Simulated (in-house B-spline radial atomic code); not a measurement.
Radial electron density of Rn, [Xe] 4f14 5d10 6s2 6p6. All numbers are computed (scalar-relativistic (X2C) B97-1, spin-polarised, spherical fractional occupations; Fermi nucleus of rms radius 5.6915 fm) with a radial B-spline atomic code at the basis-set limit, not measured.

One-electron X2C: radii and densities carry no picture-change correction, so inner-shell <1/r> comes out high (for 1s by about 2 % at Z = 33, 5 % at 54, 10 % at 75, 30 % at 118) and <r> low.

Columns: r (bohr), 4πr²n(r) (electrons per bohr), bar.

```
0.000233      4.3 #
0.000291    5.759 ##
0.000364    7.679 ##
0.000455    10.17 ###
0.000569    13.41 ####
0.000712     17.6 #####
0.000891    22.94 ######
 0.00111    29.52 ########
 0.00139    37.87 ##########
 0.00174       48 #############
 0.00218    60.01 ################
 0.00273    73.64 ####################
 0.00341    88.16 ########################
 0.00427    102.8 ############################
 0.00534    115.7 ###############################
 0.00668    124.9 ##################################
 0.00836    128.5 ###################################
  0.0105    125.3 ##################################
  0.0131    117.3 ################################
  0.0164    108.8 #############################
  0.0205    107.4 #############################
  0.0256    118.6 ################################
   0.032    140.7 ######################################
  0.0401    161.4 ###########################################
  0.0501    163.7 ############################################
  0.0627    145.9 #######################################
  0.0784    129.6 ###################################
  0.0981    137.6 #####################################
   0.123    155.7 ##########################################
   0.153    144.7 #######################################
   0.192    106.3 #############################
    0.24    91.51 #########################
     0.3    105.9 ############################
   0.376    100.4 ###########################
    0.47    65.52 ##################
   0.588    38.94 ##########
   0.736    31.42 ########
    0.92     25.4 #######
    1.15    15.98 ####
    1.44    9.205 ##
     1.8    6.242 ##
    2.25    4.355 #
    2.82    2.464 #
    3.53    1.042 
    4.41   0.3204 
    5.52  0.06557 
     6.9  0.00828 
    8.63 0.0005747
```

On this grid the curve has 4 maxima, near 0.00836, 0.0501, 0.123, 0.3 bohr.

The 6p up radial function P(r) = rR(r), positive near the nucleus:

```tsv
r (bohr)	P
0.000569	0.0008297
0.000891	0.001541
0.00139	0.002899
0.00218	0.00557
0.00341	0.01072
0.00534	0.02047
0.00836	0.0379
0.0131	0.06575
0.0205	0.1003
0.032	0.1191
0.0501	0.07226
0.0784	-0.06676
0.123	-0.161
0.192	0.02302
0.3	0.2301
0.47	-0.08259
0.736	-0.3475
1.15	0.1621
1.8	0.6968
2.82	0.5884
4.41	0.2271
6.9	0.03708
```

The calculation behind this took 0.86 s (wall time) on one thread (processor not recorded).
